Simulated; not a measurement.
Ideal-gas functions of Cl2HOSi, SMILES `[O][SiH](Cl)Cl` radical at 800 K and 1 bar, from a frequency run at PBE0-D4/def2-TZVP.

Molar mass 116.0 g/mol, point group Cs (symmetry number 1), electronic degeneracy 2, moments of inertia 104.418, 201.932, 286.212 u Å². Harmonic wavenumbers (cm⁻¹, unscaled): 159, 186, 252, 518, 597, 699, 747, 902, 2241.

Use S(trans) = R[1.5 ln M + 2.5 ln T − 1.1517]; rotational temperatures θ = 24.2544 K / I; S(rot) = R[ln(√π/σ · √(T³/θAθBθC)) + 1.5]; for each mode x = 1.438777 ν̃/T, S = R[x/(eˣ − 1) − ln(1 − e⁻ˣ)] and H = RT x/(eˣ − 1); 1 cm⁻¹ = 0.0119627 kJ/mol; R = 8.31446 J/(mol·K).

Task: By hand: the entropy, in J/(mol·K).

Result: Translation 188.7. Rotation: θ = 0.2323, 0.1201, 0.0847 K, giving 125.7. Vibration, mode by mode: 18.75, 17.46, 14.97, 9.20, 8.11, 6.94, 6.46, 5.15, 0.76, in all 87.8. Electronic 5.8. Sum 408.0 J/(mol·K).

Task: By hand: H − E and G − E in kJ/mol, counted from the electronic energy.

Result: Zero-point energy ½ × 6301 × 0.0119627 = 37.7; thermal vibration 34.0; translation, rotation and pV give 4 RT = 26.6. H − E = 98.3 kJ/mol, and G − E = 98.3 − 800 × 408.0/1000 = -228.1 kJ/mol.

Vibration gives 22 % of the entropy.

Wall-clock times of runs on this molecule (5 atoms): PBE0-D4/def2-TZVP relaxation, 97 s; PBE0-D4/def2-TZVP vibrational analysis, 2 min. They ran on 2 threads (processor not recorded). The program was a development build.
